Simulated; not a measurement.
Question: These are the eigenvalues of the occupied orbitals of an atom or ion with whole-number occupations (eV). Method: Dirac Kohn-Sham, BLYP, spin-unpolarised, spherical densities, finite nucleus; Fermi nuclear charge, rms radius of each element as measured or else 0.836 A^(1/3) + 0.57 fm; computed with a radial shooting solver on a logarithmic mesh with Libxc functionals.

1s1/2: -104659.9
2s1/2: -19814.35
2p1/2: -19123.79
2p3/2: -16045.08
3s1/2: -5445.953
3p1/2: -5129.306
3p3/2: -4426.496
3d3/2: -3912.104
3d5/2: -3765.949
4s1/2: -1852.660
4p1/2: -1710.837
4p3/2: -1528.279
4d3/2: -1298.229
4d5/2: -1263.686
4f5/2: -962.1827
4f7/2: -953.2372
5s1/2: -865.8564

Which element is it, and in what charge state? The configuration may be excited. Open shells, if any, fill j = l - 1/2 first.

Answer: Z = 88, radium, charge +27: Ra27+ in [Kr] 4d10 4f14 5s1. The list shows which subshells hold electrons but not how many an open one holds; the 1s level, -3846.2 hartree, gives Z - s = 87.7 by -(Z - s)^2/2, which with screening and relativity narrows Z to a few neighbours, and the depths of the outer levels then fix element, charge and occupations together.

The run behind this took 0.1 s of wall time on one thread (processor not recorded).
